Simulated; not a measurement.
Input (CCSD(T,full)/cc-pwCVTZ):
A basis named .json is the Basis Set Exchange file of that set.

Input:
```yaml
crystal:
  periodic: [false, false, false]
  atoms:
    - {symbol: B, position_ang: [-0.22499688, -0.01005670, -1.34691142]}
    - {symbol: H, position_ang: [-0.33436384, 1.04036341, -1.88677077]}
    - {symbol: H, position_ang: [-0.29447598, -1.06847070, -1.87768832]}
    - {symbol: C, position_ang: [0.01701803, 0.00076066, 0.10187596]}
    - {symbol: O, position_ang: [0.20646451, 0.00922835, 1.23597005]}
basis:
  gaussian:
    orbitals: cc-pwCVTZ.json
magnetization: {spin_polarized: true, initial_magnetization: 1}
correlation: {method: ccsd_t, frozen_orbitals: {B: 0, C: 0, H: 0, O: 0}}
```

End of the output:

```
determinant -3769.03157635 eV, -138.5093556896 hartree, with singles and doubles -3786.10345571 eV, -139.1367356844 hartree
reference -3771.43255823 eV, -138.5975901461 hartree; 11, 10 occupied and 146, 147 virtual orbitals, 927 factors
second order -16.70941832 eV of doubles, -0.00000000 eV of singles
coupled cluster: 1.55 GiB planned
cycle   1  -17.22922403 eV  change    -3.9e0 eV  update   2.4e-2
cycle   2  -17.29179087 eV  change   -6.3e-2 eV  update   5.4e-3
cycle   3  -17.28720685 eV  change    4.6e-3 eV  update   2.5e-3
cycle   4  -17.28918135 eV  change   -2.0e-3 eV  update   1.0e-3
cycle   5  -17.28908919 eV  change    9.2e-5 eV  update   5.4e-4
cycle   6  -17.28929564 eV  change   -2.1e-4 eV  update   2.3e-4
cycle   7  -17.28941722 eV  change   -1.2e-4 eV  update   8.9e-5
cycle   8  -17.28946177 eV  change   -4.5e-5 eV  update   2.6e-5
cycle   9  -17.28943920 eV  change    2.3e-5 eV  update   1.1e-5
perturbative correction -0.64631038 eV, -0.0237514682 hartree
Total energy: -3789.36830780 eV, -139.2567167856 hartree
```
